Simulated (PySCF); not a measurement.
From a computed spectrum to the compound

A species of 5 atoms with charge 1 has these harmonic modes (PBE0, small Gaussian bases with core potentials, PySCF 2.14.0):

```tsv
cm⁻¹	km/mol	symmetry
43	9.9	a1
110	8.3	b1
111	0.0	a2
127	3.0	b2
197	3.3	a1
388	46.4	a1
394	156.6	b2
2264	342.2	b2
2269	89.9	a1
```

**Question.** Which species is it, and in which structure?

**Answer.** [La(CN)2]+ (singlet):
```xyz
5

La    0.0000    0.0000   -0.4461
C     1.9770    0.0000    0.8751
N     2.9871    0.0000    1.4627
C    -1.9770    0.0000    0.8751
N    -2.9871    0.0000    1.4627
```
Ideal gas at 298.15 K and 1 bar: S = 364.7 J/(mol K), Cp = 86.1 J/(mol K), H − H(0 K) = 20.8 kJ/mol (rigid rotor, harmonic modes, spin degeneracy alone; the modes under 60 cm⁻¹ make these uncertain). 
 This is one of several that fit.

Run time: the PySCF run behind this (5 atoms in its input) needed 31 s of wall time on 2 threads of Arm Neoverse V1. The host was shared with other jobs, which can slow a run.
